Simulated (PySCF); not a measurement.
Predicted microwave data (wB97X-D/def2-SVPD in PySCF (dipole) on a GFN2-xTB geometry, gas phase) for one isomer of C7H8F2:

* Rotational constants: A = 2225, B = 1370, C = 931.5 MHz
* Dipole components: |μa| = 0.96 D, |μb| = 0.08 D, |μc| = 0.32 D
* Inertial defect: -53.42 u·Å²
* κ: -0.32

Question: Which structure is it? (One computed conformer of each.)
A. `[CH2:1]=[CH:2][C@@H:3]([F:4])[C:5]1=[CH:6][CH2:7][C@H:8]1[F:9]` with C1–C2–C3–F4 141°, C2–C3–C5–C6 -99°
B. `[CH2:1]=[C:2]([CH3:3])[C@:4]1([CH2:5][F:6])[CH:7]=[C:8]1[F:9]` with C1–C2–C4–C5 -3°, C2–C4–C5–F6 -178°
C. `[CH2:1]=[CH:2][C:3]1=[C:4]([CH:5]([F:6])[F:7])[CH2:8][CH2:9]1` with C1–C2–C3–C4 180°, C3–C4–C5–F6 -115°

Answer: A. It is C=C[C@@H](F)C1=CC[C@H]1F, an asymmetric top, point group C1. The candidates at the same level (rigid rotor, commonest isotopes):

```
                  SMILES  A (MHz)  B (MHz)  C (MHz)  μa (D)  μb (D)  μc (D)  Δ (u·Å²)  point group           rotor
       C=CC1=C(C(F)F)CC1     2438     1195    857.8    1.70    1.48    1.11    -41.12           C1  asymmetric top
    C=C(C)[C@]1(CF)C=C1F     1959     1465    998.0    1.90    0.24    0.85    -96.62           C1  asymmetric top
C=C[C@@H](F)C1=CC[C@H]1F     2225     1370    931.5    0.96    0.08    0.32    -53.42           C1  asymmetric top
```

`C=C(C)[C@]1(CF)C=C1F` has A 12 % too low; `C=CC1=C(C(F)F)CC1` has B 13 % too low. No structure here is proved a minimum.

Timing: 3 timed runs behind this (TDDFT wB97X-D/def2-SVPD; inputs of 17 atoms) took 64 s to 2.4 min of wall time each, on one thread of Arm Neoverse N1 or Arm Neoverse V1 (where recorded). Some hosts were shared with other jobs, which can slow a run.
